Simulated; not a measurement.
A set of 12 reactions (bond dissociation), with CCSD(T)/CBS values in kJ/mol:

```tsv
reaction	ΔE
`[CH3][SnH2][SiH3]` → H• + `[CH3][SnH][SiH3]`•	334.3
`CO[SiH2]C` → `C[O]`• + `C[SiH2]`•	501.2
`[CH3][AlH][CH2]Br` → Br• + `[CH2][AlH][CH3]`•	302.2
`[SnH3][SnH3]` → 2 `[SnH3]`•	280.2
`O=C=NCO` → `[CH2]O`• + `[N]=C=O`•	405.3
`[SiH3][N]([SiH3])[Mg][Cl]` → `[Mg][Cl]`• + `[SiH3][N][SiH3]`•	428.0
`[CH3][SnH2][Cl]` → `[CH3]`• + `[Cl][SnH2]`•	319.7
`O[SiH2]N[SiH2]Cl` → `[NH][SiH2]Cl`• + `O[SiH2]`•	521.3
`O[SiH](F)I` → `[OH]`• + `F[SiH]I`•	571.0
`CB(Cl)Cl` → `Cl[B]Cl`• + `[CH3]`•	459.9
`[NH2][AlH][SiH3]` → `[NH2][AlH]`• + `[SiH3]`•	312.6
`CNB(F)F` → `F[B]F`• + `C[NH]`•	571.9
```

Isolated molecules relaxed with PBE0-D4/def2-TZVP; ΔE leaves out vibrations. CBS: MP2 limit from def2 TZ/QZ plus the TZ coupled-cluster correction, frozen cores. This one scheme is used for every species, atoms too. DFT in def2-TZVPP. B3LYP here is the variant with VWN-RPA as its local correlation; programs differ in this. Open shells (•) are unrestricted, without spin–orbit coupling. Spin–orbit coupling would lower the free atoms: clearly for Br. def2 core potentials past Kr. For Br, I, Mg, Sn outer-core shells are correlated without core-valence functions, so the limit isn't a true one: a few kJ/mol of doubt a bond, and 10 to 20 or more in all where bonds break to atoms. Scalar relativity is left out up to krypton. One conformer a species, not always the lowest.

(1) Give the mean, mean absolute and largest difference (level minus CCSD(T)/CBS, kJ/mol) for: PBE-D4, r2SCAN-D4, ωB97X-V, ωB97M-V, PBE, r2SCAN, PBE0, B3LYP, HF/def2-TZVPP, SCS-MP2/def2-TZVPP, MP2/def2-QZVPP, SCS-MP2/def2-QZVPP, MP2/CBS(def2), CCSD/CBS(def2). (An estimate is asked.)

The largest T1 diagnostic in the set is 0.026, for `[N]=C=O`• (customary mark 0.045).

CCSD(T)/CBS is a level of theory with its own doubt, and the functionals carry their triple-zeta basis error, so these figures describe this set and don't rank the functionals.

Answers

(1) The calculation gave: 
```tsv
level	mean	mean absolute	largest
PBE-D4	-24.3	24.9	-56.2
r2SCAN-D4	-34.4	34.4	-54.8
ωB97X-V	-8.5	10.3	-30.7
ωB97M-V	-7.8	10.3	-24.9
PBE	-30.6	30.6	-64.4
r2SCAN	-36.1	36.1	-57.3
PBE0	-28.5	28.5	-56.7
B3LYP	-38.5	38.5	-67.2
HF/def2-TZVPP	-126.3	126.3	-158.2
SCS-MP2/def2-TZVPP	-0.3	9.8	33.6
MP2/def2-QZVPP	14.9	19.0	53.0
SCS-MP2/def2-QZVPP	8.8	10.7	41.2
MP2/CBS(def2)	21.2	24.0	58.5
CCSD/CBS(def2)	-8.5	8.5	-15.1
```

Wall times of runs on species here (2 to 12 atoms): PBE-D4/def2-TZVPP single point (32 runs), 0.45 to 12 s each on 2 to 4 threads; r2SCAN-D4/def2-TZVPP single point (32 runs), 0.9 to 20 s each on 2 to 4 threads; wB97X-V/def2-TZVPP single point (32 runs), 0.86 to 17 s each on 2 to 4 threads; CCSD(T)/def2-QZVPP single point (10 runs), 2.7 to 88 s each on 2 threads, plus one NVIDIA H100 GPU for 2 of the runs; PBE0-D4/def2-TZVP relaxation (32 runs), 1.4 s to 2.2 min each on 2 to 4 threads; PBE0-D4/def2-TZVP vibrational analysis (30 runs), 2.7 s to 2.9 min each on 2 to 4 threads. They ran on various AMD EPYC, Arm Neoverse and Intel Xeon processors (where recorded). Some hosts and some GPUs were shared, and the program was a development build.
